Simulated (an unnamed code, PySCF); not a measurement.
Gas-phase reaction 3 R1 + R2 → 3 P1 + P2, each structure at its B3LYP-D3(BJ)/def2-TZVP stationary point, reached from a drawn start (curvature not checked).
P1: CH4 (SMILES C), charge 0, multiplicity 1.
R1, H2 (SMILES [H][H]) (charge 0, multiplicity 1, Z-matrix in Å and degrees):
```
H
H 1 0.7440
```
P2, SiH4 (SMILES [SiH4]) (charge 0, multiplicity 1):
```xyz
5

Si     0.00000     0.00000     0.00000
H      0.85468     0.85468     0.85468
H     -0.85468    -0.85468     0.85468
H     -0.85468     0.85468    -0.85468
H      0.85468    -0.85468    -0.85468
```
R2, C3H10Si (SMILES C[SiH](C)C) (charge 0, multiplicity 1, Z-matrix in Å and degrees):
```
Si
H 1 1.4890
C 1 1.8781 2 108.69
H 3 1.0921 1 111.24 2 60.10
H 3 1.0921 4 107.80 1 122.21
H 3 1.0929 4 107.78 5 116.09
C 1 1.8781 2 108.69 3 -120.00
H 7 1.0921 1 111.24 2 -60.10
H 7 1.0921 8 107.80 1 -122.21
H 7 1.0929 8 107.78 9 -116.09
C 1 1.8781 2 108.69 3 120.00
H 11 1.0921 1 111.24 2 60.10
H 11 1.0921 12 107.80 1 122.21
H 11 1.0929 12 107.78 13 116.09
```

P less R. No zero-point or thermal terms.

Correlated levels freeze the cores. CBS(a, b) extrapolates the correlation energy as X⁻³ and adds the Hartree–Fock energy of set b.

The values were computed with the unnamed code with Gaussian orbitals; PySCF for the D3/D4 terms. No computed number here is a measurement.

PBE/def2-TZVPP gives -88.2 kJ/mol for the reaction energy.

Question: Predict the shift from PBE, with its sign, for: PBE-D3(BJ)/def2-TZVPP, r2SCAN/def2-TZVPP, PBE0/def2-TZVPP, wB97M-V/def2-TZVPP, B2PLYP/def2-TZVPP, MP2/CBS(cc-pV(T+d)Z, cc-pV(Q+d)Z), MP2/CBS(cc-pV(T+d)Z, cc-pV(Q+d)Z) + ΔCCSD(T)/cc-pV(T+d)Z.

Answer: PBE-D3(BJ)/def2-TZVPP 13.4; r2SCAN/def2-TZVPP 9.1; PBE0/def2-TZVPP -5.5; wB97M-V/def2-TZVPP 9.1; B2PLYP/def2-TZVPP -10.3; MP2/CBS(cc-pV(T+d)Z, cc-pV(Q+d)Z) 25.1; MP2/CBS(cc-pV(T+d)Z, cc-pV(Q+d)Z) + ΔCCSD(T)/cc-pV(T+d)Z 10.1 kJ/mol. 5 of 7 lie above PBE; the widest gap is to MP2/CBS(cc-pV(T+d)Z, cc-pV(Q+d)Z).
